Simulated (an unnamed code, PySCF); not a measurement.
Species: C3H2O (charge 0, singlet). SMILES: C=C=C=O
Geometry: optimised at B3LYP-D3(BJ)/def2-TZVP (unnamed code).

Property: vertical triplet-singlet gap (E(triplet) - E(singlet); each state is the SCF solution reached for its spin; the UHF <S^2> is 2.10 for the triplet (pure: 2.00); for the singlet the Hartree-Fock reference is unstable and T1 is 0.018), in eV. Cores are frozen in the correlated levels unless marked. Open shells are spin-unrestricted. Spin-orbit coupling is left out. Non-relativistic. CBS(X,Y): correlation extrapolated as X^-3; Hartree-Fock from the larger set.

```
level                                program  vertical triplet-singlet gap (eV)
-----------------------------------  -------  ---------------------------------
HF/aug-cc-pVDZ                       unnamed                               1.04
HF/aug-cc-pVTZ                       unnamed                               1.01
HF/aug-cc-pVQZ                       unnamed                               1.01
SVWN5/def2-TZVPD                     unnamed                               1.80
PBE/def2-TZVPD                       unnamed                               1.72
r2SCAN/def2-TZVPD                    unnamed                               1.52
B3LYP/def2-TZVPD                     unnamed                               1.71
PBE0/def2-TZVPD                      unnamed                               1.61
BHLYP/def2-TZVPD                     unnamed                               1.56
M06-2X/def2-TZVPD                      PySCF                               1.81
CAM-B3LYP/def2-TZVPD                 unnamed                               1.65
wB97M-V/def2-TZVPD                   unnamed                               1.79
B2PLYP/def2-TZVPD                    unnamed                               1.88
MP2/aug-cc-pVDZ                      unnamed                               2.29
RI-MP2/aug-cc-pVTZ                   unnamed                               2.31
RI-MP2/aug-cc-pVQZ                   unnamed                               2.32
RI-MP2/CBS(aug-cc-pVTZ,aug-cc-pVQZ)  unnamed                               2.34
SCS-MP2/aug-cc-pVDZ                  unnamed                               2.36
CCSD/aug-cc-pVDZ                     unnamed                               1.86
CCSD(T)/aug-cc-pVDZ                  unnamed                               2.00
```
